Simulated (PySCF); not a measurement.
Bonding in (Me)3Hf-O-SiH3

Compound: (Me)3Hf-O-SiH3, C3H12HfOSi (singlet state).
Cartesian coordinates in Å at the PBE0-D3(BJ)/def2-SVP level; atoms count from 1:
```
atom  x, y, z in Å
Hf1   -0.2915    0.0212   -0.2324
C2    -0.6637    2.1563   -0.7020
C3    -2.1897   -0.8397    0.5278
C4     0.1959   -0.9890   -2.1463
O5     1.1667   -0.1538    1.0445
Si6    2.4097   -0.3019    2.1352
H7     0.2450    2.6828   -1.0461
H8    -1.0545    2.7180    0.1664
H9    -1.4158    2.2445   -1.5095
H10   -2.0955   -1.4152    1.4653
H11   -2.9283   -0.0359    0.7123
H12   -2.6336   -1.5155   -0.2282
H13    0.5119   -2.0398   -2.0135
H14   -0.6909   -0.9985   -2.8087
H15    1.0055   -0.4745   -2.6961
H16    2.0629    0.4102    3.4019
H17    3.6577    0.2923    1.5690
H18    2.6519   -1.7446    2.4382
```

Bond orders from the PBE0/pcSseg-1 (def2-TZVP on Hf) density (PySCF). Isolated species at its PBE0-D3(BJ)/def2-SVP geometry, gas phase. Atoms past krypton carry effective core potentials; spin–orbit coupling is left out.

Question: Set the Mayer orders of the bonds between heavy atoms beside their lengths.

Answer: 
```
  bond  length (Å)  Mayer order
Hf1–C2       2.218        0.954
Hf1–C3       2.219        0.952
Hf1–C4       2.218        0.954
Hf1–O5       1.946        1.006
O5–Si6       1.660        0.924
```

Question: And the bonds to hydrogen?

Answer: C–H: 0.93 to 0.95 (9 bonds); H–Si: 0.93 (3 bonds).

Question: Sum the orders of all bonds at each heavy atom with more than one neighbour.

Answer: Hf1 3.866, C2 3.766, C3 3.763, C4 3.766, O5 1.930, Si6 3.699. Orders between atoms that aren't bonded are not in these sums.

For a closed shell the Mayer order of atoms A and B is Σ (PS)μν (PS)νμ over the basis functions μ on A and ν on B, with P the density and S the overlap matrix.

Run time: the PBE0/pcSseg-1 Hf:def2-TZVP NMR shielding run behind this (18 atoms in its input) took 44 s of wall time on one thread of Arm Neoverse V1, with a peak memory of 1.1 GiB. The host was shared, so the time is rough.
